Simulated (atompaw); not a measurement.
**Building the PAW (atompaw) potential for chlorine (PBE, scalar-relativistic).**

atompaw 4.2.0.5 was run on this input:

```
Cl 17
GGA-PBE scalarrelativistic loggrid 1500 logderivrange -21 5 261
3 3 0 0 0 0
3 1 5
0 0 0
c
v
v
v
v
2
0.80 0.75 0.65 0.55
n
n
y
-0.05
n
custom rrkj gramschmidtortho sinc
bessel
0.65
0.80
0.60
0.80
0.65
PWSCFOUT
UPFDX 0.0125d0 UPFXMIN -7.d0 UPFZMESH 17.d0
END
```

Command:

```bash
atompaw < Cl.input > Cl.log
```

Resulting log (summary file):

```
Completed calculations for Cl (AE)

 Exchange-correlation type: GGA, Perdew-Burke-Ernzerhof

 Radial integration grid is logarithmic
 r0 =   4.7245608E-04 h =   8.0317534E-03   n =      1500 rmax =   8.0000000E+01

 Scalar relativistic calculation

 AEatom converged in  30 iterations
   nz     =  17.00
   delta  =       4.601310097664E-17

 All Electron Orbital energies:
  n  l      occupancy      energy
  1  0      2.0000000E+00 -2.0221738E+02
  2  0      2.0000000E+00 -1.8572892E+01
  3  0      2.0000000E+00 -1.5208346E+00
  2  1      6.0000000E+00 -1.4084503E+01
  3  1      5.0000000E+00 -6.3173377E-01

 Total energy
   Total                    :     -922.86664882936543

 ---
 Completed calculations for Cl (SC)

 Exchange-correlation type: GGA, Perdew-Burke-Ernzerhof

 Radial integration grid is logarithmic
 r0 =   4.7245608E-04 h =   8.0317534E-03   n =      1500 rmax =   8.0000000E+01

 Scalar relativistic calculation

 SCatom converged in   1 iterations
   nz     =  17.00
   delta  =       3.856244386084E-17

 Valence Electron Orbital energies:
  n  l      occupancy      energy
   2  0      2.0000000E+00 -1.8572892E+01
   3  0      2.0000000E+00 -1.5208346E+00
   2  1      6.0000000E+00 -1.4084503E+01
   3  1      5.0000000E+00 -6.3173377E-01

 Total energy
   Total                    :     -922.86664883100843
   Valence                  :     -384.53685579037870

 PAW parameters:
       lmax =            2
         rc =   0.80191623003186829
        irc =          927
   rc_shape =   0.75198097530287167
    rc_vloc =   0.65069546275375467
    rc_core =   0.54962790042096299
   Vloc: truncated form - Vps(r)=A.sin(qr)/r for r<rc
   Projector type: RRKJ pseudization + Gram-Schmidt ortho.
   Sinc^2 compensation charge shape zeroed at   7.5198E-01

 Number of basis functions     5
 No.   n  nodes  l      Energy         Cp coeff         Occ
  1    2    1    0   -0.1857289E+02  0.1000000E+01  0.2000000E+01
  2    3    2    0   -0.1520835E+01  0.1108384E+01  0.2000000E+01
  3    2    0    1   -0.1408450E+02  0.1000000E+01  0.6000000E+01
  4    3    1    1   -0.6317338E+00  0.3358675E+00  0.5000000E+01
  5  999    0    2   -0.5000000E-01  0.1000000E+01  0.0000000E+00

 Eigenvalues of overlap operator (in the basis of projectors):
    1        2.26156761E-01
    2        3.04771667E-01
    3        7.79945408E+00
    4        1.75485592E+01
    5        4.14634681E+01

 Orbital leakage outside PAW augmentation regions
   orb  is_core?  %out_of_sphere
   1 0    T           0.00
   2 0    F           4.77
   3 0    F          92.98
   2 1    F           4.57
   3 1    F          94.95

 Summary of PAW energies
   Total valence energy     :   -384.53635562082445
   Smooth energy            :    323.39914296096413
   One center               :   -707.93549858178858
   Smooth kinetic           :    230.43954211157086
   Vloc energy              :     38.18738106361943
   Smooth exch-corr         :    -31.97055185061456
   One-center xc            :    -24.17324540492444
```

The run took about 1.2 s on one core of a shared server CPU.
